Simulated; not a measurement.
Reaction (substitution at a C–O bond): `C[O][Al]([NH2])[SiH3]` + `N[SiH](N)O` → `CO[SiH](N)N` + `[NH2][Al]([OH])[SiH3]`

Computed with an electronic-structure code on PBE0-D4/def2-TZVP structures; ΔE is electronic, products minus reactants. CCSD(T)/CBS adds triple-zeta CCSD(T) − MP2 to the extrapolated MP2 energy (def2 sets, frozen cores). Functionals use def2-TZVPP. B3LYP here is the variant with VWN-RPA as its local correlation; programs differ in this. Each species was taken in one conformer, which may not be the lowest.

| level | ΔE (kJ/mol) |
| --- | --- |
| B3LYP-D4 | -3.3 |
| ωB97X-V | -3.6 |
| ωB97M-V | -3.7 |
| PBE0 | -1.7 |
| B3LYP | -1.5 |
| HF/def2-QZVPP | -1.4 |
| SCS-MP2/def2-QZVPP | -3.8 |
| CCSD/CBS(def2) | -3.9 |

**Question.** What does CCSD(T)/CBS give? (An estimate is asked.)

**Answer.** The program gave: -4.2 kJ/mol. The listed levels differ from it by 0.9, 0.6, 0.5, 2.5, 2.7, 2.8, 0.4, 0.3 kJ/mol.

Largest T1 diagnostic among the species: 0.013.

CCSD(T)/CBS has its own doubt, a few kJ/mol and more with outer-core shells, so smaller differences from it don't rank the levels.

Wall times of runs on species here: PBE0-D4/def2-TZVP vibrational analysis (2 runs), 2.7 to 2.8 min each. They ran on 2 threads of Arm Neoverse V1 (where recorded). Some shared hosts; development build.
